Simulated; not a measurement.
Values are calculated unless marked as measured or tabulated.
Species: Es III. Configuration: [Rn] 5f9.5 7s1.5 (fractional occupations, a model configuration). Code: a radial shooting solver on a logarithmic mesh with Libxc functionals. Model: Dirac Kohn-Sham, PBE, spin-unpolarised, spherical densities, point nucleus; open shells are shared between the two j in proportion to 2j + 1.

X-ray form factor f0, the Fourier transform of the density (f0(0) = 97):

sin(theta)/lambda (1/angstrom),f0 (electrons)
0.05,95.870
0.1,92.847
0.15,88.707
0.2,84.108
0.25,79.432
0.3,74.887
0.4,66.634
0.5,59.754
0.6,54.102
0.8,45.360
1,38.830
1.25,32.559
1.5,27.529
2,20.039

Timing: the calculation behind this took 0.24 s on one thread (processor not recorded).
